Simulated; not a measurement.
The numbers below are computed, except where a source is named.
Neutral terbium, 65 electrons, occupied as [Xe] 4f9 6s2. Level of theory: Dirac Kohn-Sham, LDA (Slater exchange, Perdew-Wang correlation), spin-unpolarised, spherical densities, finite nucleus; open shells fill j = l - 1/2 first; Fermi nuclear charge, rms radius 5.06 fm (a radial shooting solver on a logarithmic mesh with Libxc functionals).

Unscreened Slater integrals over Kohn-Sham orbitals (eV). Large and small components are both included.

integral           value
F0(4f7/2,4f7/2)   28.241
F2(4f7/2,4f7/2)   12.908
F4(4f7/2,4f7/2)   8.0069
F6(4f7/2,4f7/2)   5.7356
F0(4f7/2,4f5/2)   28.531
F2(4f7/2,4f5/2)   13.063
F4(4f7/2,4f5/2)   8.1069
G2(4f7/2,4f5/2)   13.034
G4(4f7/2,4f5/2)   8.0898
G6(4f7/2,4f5/2)   5.7962
F0(4f7/2,6s1/2)   7.8172
G3(4f7/2,6s1/2)  0.29141
F0(4f7/2,5p3/2)   18.127
F2(4f7/2,5p3/2)   6.2456
G2(4f7/2,5p3/2)   3.5035
G4(4f7/2,5p3/2)   2.6276
F0(4f5/2,4f5/2)   28.826
F2(4f5/2,4f5/2)   13.223
F4(4f5/2,4f5/2)   8.2106
F0(4f5/2,6s1/2)   7.8280
G3(4f5/2,6s1/2)  0.27680
F0(4f5/2,5p3/2)   18.218
F2(4f5/2,5p3/2)   6.2063
G2(4f5/2,5p3/2)   3.4188
G4(4f5/2,5p3/2)   2.5757
F0(6s1/2,6s1/2)   5.9794
F0(6s1/2,5p3/2)   7.5234
G1(6s1/2,5p3/2)  0.57141
F0(5p3/2,5p3/2)   15.241
F2(5p3/2,5p3/2)   8.1401

Cost: the run behind this took 0.18 s on one thread (processor not recorded).
